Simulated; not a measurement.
Values are calculated unless marked as measured or tabulated.
Rb13+, configuration [Ne] 3s1.5 3p6 3d6 4f0.5 (fractional occupations, a model configuration). Level of theory: scalar-relativistic Kohn-Sham, PBEsol, spin-polarised, spherical densities, point nucleus; open shells are filled with parallel spins first (spin-orbit coupling, left out, can overturn this in heavy ions) (a radial shooting solver on a logarithmic mesh with Libxc functionals).

Normalised radial functions P(r) = r R(r), r in bohr:

r         3d down
0.001983   0.0000
0.002562   0.0000
0.003283   0.0000
0.00424    0.0001
0.005434   0.0002
0.007019   0.0004
0.008995   0.0008
0.01162    0.0016
0.01489    0.0031
0.01923    0.0063
0.02465    0.0123
0.03184    0.0243
0.0408     0.0458
0.0527     0.0858
0.06753    0.1526
0.08724    0.2651
0.1118     0.4306
0.1444     0.6669
0.1851     0.9458
0.239      1.2372
0.3063     1.4440
0.3957     1.4880
0.5071     1.3176
0.655      0.9627
0.8394     0.5663
1.084      0.2436
1.389      0.0741
1.795      0.0131
2.3        0.0013
2.971      0.0001
3.807      0.0000

3d down: eigenvalue -431.18 eV, 0 radial nodes, <r> = 0.460 bohr, 90 % of the charge inside 0.724 bohr.

Timing: the calculation behind this took 0.21 s of wall time on one thread (processor not recorded).
